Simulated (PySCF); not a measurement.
## A survey of 31P NMR shifts

[PySCF 2.14: NMR shieldings at PBE0/pcSseg-1/GIAO; geometry from GFN2-xTB; one averaged value for each set of equivalent atoms; one conformer; gas phase; non-relativistic]

Shieldings were converted by a linear fit to measured shifts: 31P (scatter 18.1 ppm rms vs H3PO4, solution or neat liquid). Occasional misses reach two or three times the rms, and more in compound classes unlike the fitted ones.

Question: Give the 31P shifts of `Cc1ccpc(C(C)C)p1`, `Cc1pccc(C(C)C)p1`, `C=[P@@]1(C)CC[C@H]1C`, `C=CP(C)(C)=CC`, `CCCP1CCC1`, `C1CCCPCC1`.

Answer: 
```
                                                          compound                                          environment  δ (ppm)
[CH3:1][c:2]1[cH:3][cH:4][p:5][c:6]([CH:7]([CH3:8])[CH3:9])[p:10]1  P10: phosphorus bonded to 2 C, in a 6-membered ring    212.4
[CH3:1][c:2]1[cH:3][cH:4][p:5][c:6]([CH:7]([CH3:8])[CH3:9])[p:10]1   P5: phosphorus bonded to 2 C, in a 6-membered ring    208.0
[CH3:1][c:2]1[p:3][cH:4][cH:5][c:6]([CH:7]([CH3:8])[CH3:9])[p:10]1  P10: phosphorus bonded to 2 C, in a 6-membered ring    217.4
[CH3:1][c:2]1[p:3][cH:4][cH:5][c:6]([CH:7]([CH3:8])[CH3:9])[p:10]1   P3: phosphorus bonded to 2 C, in a 6-membered ring    216.6
                                              C=[P@@]1(C)CC[C@H]1C       phosphorus bonded to 4 C, in a 4-membered ring     20.9
                                                     C=CP(C)(C)=CC                             phosphorus bonded to 4 C    -14.8
                                                         CCCP1CCC1       phosphorus bonded to 3 C, in a 4-membered ring      7.0
                                                         C1CCCPCC1    phosphorus bonded to 2 C, H, in a 7-membered ring    -83.7
```

Question: Order these by 31P shift, lowest first.
A. CC(C)C1CPC1
B. C=[P@@]1(C)CC[C@H]1C
C. C=C(C)P(=C)(C)C
D. CCP1CCCC1

Answer: A (-76.4 ppm, phosphorus bonded to 2 C, H, in a 4-membered ring), D (-27.8 ppm, phosphorus bonded to 3 C, in a 5-membered ring), C (-2.3 ppm, phosphorus bonded to 4 C), B (21.0 ppm, phosphorus bonded to 4 C, in a 4-membered ring).

Cost: 10 timed runs behind this (PBE0/pcSseg-1 NMR shielding; inputs of 20 to 22 atoms) took 27 s to 1.8 min of wall time each (median 52 s), on one thread of various Arm Neoverse and Intel Xeon processors (where recorded). Some hosts were shared, so the times are rough.
